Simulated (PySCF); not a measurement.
HOP, SMILES P=O. Atoms are numbered in the order given.

```xyz
3

P     -0.1129    -0.4713     0.0000
O      0.0549     1.0072     0.0000
H      1.2546    -0.9885     0.0000
```
Charge 0, spin multiplicity 1.

The structure is a stationary point at TPSSh-D3(BJ)/def2-TZVPD.

Method: M06-2X/def2-TZVPD in PySCF.

Mulliken values depend strongly on the basis, most of all with diffuse functions as here. Atomic charges (e):

| atom | Mulliken | meta-Löwdin | IAO |
|---|---|---|---|
| P1 | 0.37 | 0.75 | 0.84 |
| O2 | -0.45 | -0.67 | -0.74 |
| H3 | 0.08 | -0.07 | -0.10 |
